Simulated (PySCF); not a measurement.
In2(mu-Cl)2(Me)4 (C₄H₁₂Cl₂In₂), SMILES [CH3][In]([CH3])[Cl].[CH3][In]([CH3])[Cl] (of the two monomers; the molecule is their bridged dimer), neutral, multiplicity 1.

The structure is a stationary point at B3LYP-D3(BJ)/def2-SVP. The isomer is the one that the SMILES or the coordinates give; other isomers of the formula were not compared. The def2 effective core potentials stand for the cores of In; spin–orbit coupling is left out.

Computed with ωB97X/def2-SVP run with PySCF.

The molecule is in vacuum.

Estimate the frontier levels, gap, dipole moment and polarisability. (Estimate from the structure and the level; the computed values follow.)


The highest occupied level is -9.67 eV. The lowest empty level comes out as 1.60 eV and the orbital gap is 11.27 eV. The dipole moment is 0.60 D and the quadrupole, principal values (traceless, Buckingham form, about the centre of nuclear charge) is -10.58, -4.88, 15.46 D·Å. The mean static polarisability is 127.0 bohr³ (18.83 Å³) and the polarisability, principal values is 102.3, 139.1, 139.7 bohr³.
